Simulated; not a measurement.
C₂H₂₁N₅NiOS⁺, that is [Ni(dmso-O)(NH3)5]2+ with one electron more. Total charge 1; doublet. Geometry r2SCAN-D4/def2-SVP, that of the charge +2 triplet; atoms count from 1.

```xyz
31

Ni   -0.603   -0.902    0.064
O     0.825    0.611   -0.232
S     0.858    2.099    0.242
C     1.007    3.069   -1.272
C     2.521    2.338    0.895
H     1.161    4.125   -1.001
H     1.852    2.684   -1.861
H     0.061    2.971   -1.823
H     3.250    1.994    0.147
H     2.604    1.756    1.823
H     2.659    3.406    1.123
N    -1.940   -2.557    0.245
H    -2.239   -2.777    1.201
H    -1.548   -3.437   -0.105
H    -2.816   -2.445   -0.276
N     0.148   -1.130    2.054
H     0.241   -2.087    2.410
H    -0.334   -0.625    2.805
H     1.100   -0.752    2.053
N    -1.132   -0.575   -1.979
H    -0.357   -0.028   -2.366
H    -1.973   -0.030   -2.191
H    -1.208   -1.401   -2.581
N     1.025   -2.104   -0.628
H     0.918   -2.618   -1.508
H     1.437   -2.785    0.016
H     1.763   -1.414   -0.804
N    -2.103    0.452    0.776
H    -2.795    0.753    0.083
H    -1.714    1.328    1.143
H    -2.668    0.080    1.546
```

Single mean-field runs in def2-TZVP are fitted with def2-universal-jkfit.

**Question.** Estimate the Mulliken populations of the heavy atoms from the PBE0/def2-TZVP orbitals of the program.

**Answer.** 
| atom | charge (e) | spin (α − β) | d electrons |
| --- | --- | --- | --- |
| Ni1 | 0.42 | 0.96 | 8.96 |
| O2 | -0.53 | 0.01 | – |
| S3 | 0.36 | -0.06 | – |
| C4 | -0.37 | 0.00 | – |
| C5 | -0.36 | 0.00 | – |
| N12 | -0.64 | 0.02 | – |
| N16 | -0.67 | 0.02 | – |
| N20 | -0.66 | 0.02 | – |
| N24 | -0.67 | 0.02 | – |
| N28 | -0.66 | 0.02 | – |
Mulliken values depend strongly on the basis.

**Question.** Where does the spin sit?

**Answer.** Summed by element: Ni 0.96, O 0.01, S -0.06, C 0.01, H -0.02, N 0.10, of 1 unpaired in all. Largest on single atoms: Ni1 0.96, S3 -0.06, N24 0.02.

**Question.** And the Mayer bond orders between heavy atoms (over 0.3)?

**Answer.** O2–S3 1.41 (1.56 Å); S3–C4 0.98 (1.80 Å); S3–C5 0.98 (1.80 Å).
